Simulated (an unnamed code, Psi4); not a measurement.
Gas-phase reaction in SMILES: N#P → N#P as doublet, charge -1 (an electron is taken up)

Wanted: adiabatic electron affinity (0 K, with zero-point energies), in eV. Positive where the reaction releases energy. Set-up: UHF or UKS for open shells; non-relativistic; spin-orbit terms left out; six Cartesian d functions in 6-31G* and its kin unless marked 5d. Ab initio and DFT rows: single points at B3LYP-D3(BJ) geometries (unnamed code), with unscaled harmonic terms from B3LYP/6-31G* at its own minima. Anions need diffuse functions, which STO-3G, LANL2DZ, def2-SVP, cc-pVDZ and Pople sets without + lack. The spin state of an ion or metal species was assumed, not searched.

```tsv
species	coefficient	E at wB97X-D/6-31G* (Psi4), Eh	E at wB97X-V/def2-TZVPD (unnamed code), Eh	zero-point energy, kcal/mol
N#P	+1	-396.01479	-396.01913	1.98
N#P as doublet, charge -1	-1	-396.00087	-396.02221	1.60
```

 1 Eh = 27.2114 eV and 1 eV = 23.0605 kcal/mol.

Task: Compute it at each level from the table.

Result: 
- wB97X-D/6-31G*: the sum of coefficient times E is -0.01392 Eh, or -0.379 eV; the thermal terms add 0.016. Result: -0.36 eV.
- wB97X-V/def2-TZVPD: the sum of coefficient times E is 0.00308 Eh, or 0.084 eV; the thermal terms add 0.016. Result: 0.10 eV.
